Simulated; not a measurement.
Ts, 117 electrons, occupied as [Rn] 5f14 6d9 7s2 7p6 (a chosen configuration; the ground configuration is not known). Method: scalar-relativistic Kohn-Sham, PBE, spin-unpolarised, spherical densities, finite nucleus; Fermi nuclear charge, rms radius 6.13 fm (estimated from 0.836 A^(1/3) + 0.57 fm); computed with a radial shooting solver on a logarithmic mesh with Libxc functionals.

Local quantities along the radius. ELF = 1/(1 + alpha^2) is the electron localisation function; alpha = (tau - tau_W)/tau_unif compares the Pauli kinetic energy density with that of the uniform gas. tau is taken from the large components.

r (bohr),ELF,alpha
0.000689,1.000,0.01224
0.0009489,1.000,0.01643
0.001296,0.999,0.02290
0.001785,0.999,0.03417
0.002439,0.997,0.05436
0.003332,0.991,0.09492
0.004588,0.966,0.1886
0.006268,0.857,0.4092
0.008633,0.550,0.9042
0.01179,0.336,1.404
0.01624,0.448,1.110
0.02219,0.700,0.6550
0.03056,0.742,0.5898
0.04174,0.484,1.032
0.05749,0.378,1.284
0.07853,0.660,0.7184
0.1082,0.572,0.8648
0.1478,0.359,1.335
0.2019,0.677,0.6909
0.278,0.499,1.002
0.3798,0.383,1.268
0.523,0.641,0.7481
0.7145,0.455,1.094
0.9839,0.522,0.9569
1.344,0.484,1.033
1.851,0.448,1.111
2.529,0.623,0.7776
3.483,0.622,0.7800
4.758,0.305,1.511
6.552,0.030,5.691
8.951,0.001,43.66

On this mesh the ELF has minima near r = 0.012, 0.049, 0.15, 0.33, 0.84, 1.6 bohr, which separate the shells, and maxima near 0.026 (0.76), 0.092 (0.69), 0.24 (0.68), 0.52 (0.64), 1.2 (0.54), 3.0 (0.66).

Run time: the run behind this took 0.25 s (wall time) on one thread of Arm Neoverse N1. The host was shared with other jobs, which can slow a run.
